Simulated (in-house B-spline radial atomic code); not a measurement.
A run on an ion of nuclear charge 59 with 59.6 electrons that did not converge. Method: scalar-relativistic (X2C) BLYP, spin-polarised, spherical fractional occupations, Fermi nucleus of rms radius 4.8919 fm; computed with an all-electron radial atomic-structure program (B-spline basis).

Command:
```bash
python run_scf.py task.json out
```
Settings (nuclear radius in fm, mass in u):
```
Z                59
configuration    [Xe] 4f3.6 6s2
hamiltonian      x2c
method           b88,lyp
spin_polarised   True
nucleus          fermi
rms_radius       4.8919
atomic_mass      140.90766
speed_of_light   137.035999084
```

First and last ten iterations of the last attempt (damped for 15 steps, keeping 80 % of the old Fock matrix, then DIIS):
```
 iter        energy (Eh)    residual
    1       -9226.966269    4.77e-01
    2       -9224.440828    6.12e-01
    3       -9231.088675    3.79e-01
    4       -9234.390474    2.17e-01
    5       -9235.921396    1.22e-01
    6       -9236.580766    7.38e-02
    7       -9236.843624    4.01e-02
    8       -9236.941591    2.30e-02
    9       -9233.303404    1.58e-01
   10       -9236.429275    8.67e-02
  111       -9233.127496    1.61e-01
  112       -9233.113423    1.62e-01
  113       -9233.115490    1.62e-01
  114       -9233.114886    1.62e-01
  115       -9233.114372    1.62e-01
  116       -9233.269105    1.56e-01
  117       -9233.265176    1.55e-01
  118       -9236.902893    3.23e-02
  119       -9236.906150    3.16e-02
  120       -9236.923775    2.85e-02
 not converged after 120 iterations
```

The smallest residual met was 2.2e-02; the threshold is about 6e-07. No energy from this run should be used. The likely cause: this method binds the added charge weakly or not at all at the basis-set limit, so charge moves back and forth between the atom and the box. Cost of the run: 2.4 s on 1 thread of Arm Neoverse V2 (shared host).
